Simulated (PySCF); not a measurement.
Highest occupied level (eV) of eight silicon and germanium compounds: PBE beside r2SCAN, computed with PySCF for isolated molecules in the bases named; differences from unrounded values. The eight are the first of their class met in an unordered collection, after screening for sound electronic states; none was chosen by its value. Each molecule has one DFT geometry for both levels.

```
molecule                                                                  basis  r2SCAN    PBE  difference
-------------------------------------------------------------------  ----------  ------  -----  ----------
C3H10O2Si, SMILES CCO[Si@@H](C)O                                      def2-TZVP   -6.67  -6.35        0.32
4,5-dihydro-1,3-oxazol-2-ylsilane (C₃H₇NOSi), SMILES [SiH3]C1=NCCO1   def2-TZVP   -6.20  -5.96        0.24
C₂H₉NOSi₂, SMILES [SiH3]N[SiH2]OC=C                                   def2-TZVP   -5.84  -5.62        0.21
GeH7NSi, SMILES N[SiH2][GeH3]                                        def2-TZVPD   -6.10  -5.85        0.25
GeH₄O₄, SMILES [OH][Ge]([OH])([OH])[OH]                               def2-TZVP   -7.84  -7.40        0.43
C2H8Ge, SMILES C[CH2][GeH3]                                          def2-TZVPD   -7.29  -7.05        0.24
C2H7FSi2, SMILES C(=C/[SiH2][SiH3])/F                                 def2-TZVP   -6.60  -6.38        0.22
siletan-1-amine (C₃H₉NSi), SMILES N[SiH]1CCC1                         def2-TZVP   -5.96  -5.68        0.28
```

PBE lies below r2SCAN in 0 and above it in 8 of the eight; the mean signed difference is 0.27 and the largest 0.43 eV.
